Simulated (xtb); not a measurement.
Someone meant to run GFN2-xTB with ALPB(water) in xtb 6.7.1 on gallium atom (Ga), doublet (GFN-xTB shapes and energies of metal compounds can be far from the true ones).

Here is a job for xtb.
```
$ xtb mol.xyz --gfn 2 --chrg 0 --uhf 1 --alpb water --json

# file mol.xyz
2

Ga    0.00000000    0.00000000    0.00000000
Ga    0.00000000    0.00000000    0.00000000
```

What the program printed (banner, timings and long lists left out):

```
   ID    Z sym.   atoms
    1   31 Ga     1, 2

           -------------------------------------------------
          |                Calculation Setup                |
           -------------------------------------------------

########################################################################
[ERROR] Program stopped due to fatal error
-3- Some atoms in the start geometry are *very* close
-2- XTB REFUSES TO CONTINUE WITH THIS CALCULATION!
-1- Found *very* short distance of  0.000E+00 for Ga1-Ga2
########################################################################
```

Question: Why isn't this the intended calculation, and what should change?

Answer: The line of atom 1 was pasted twice. The program stops before any SCF cycle: `-1- Found *very* short distance of  0.000E+00 for Ga1-Ga2`. Mend: delete the second copy.
```diff
 # file mol.xyz
-2
+1
-Ga    0.00000000    0.00000000    0.00000000
```
The mended run converges to -1.09032 Eh.
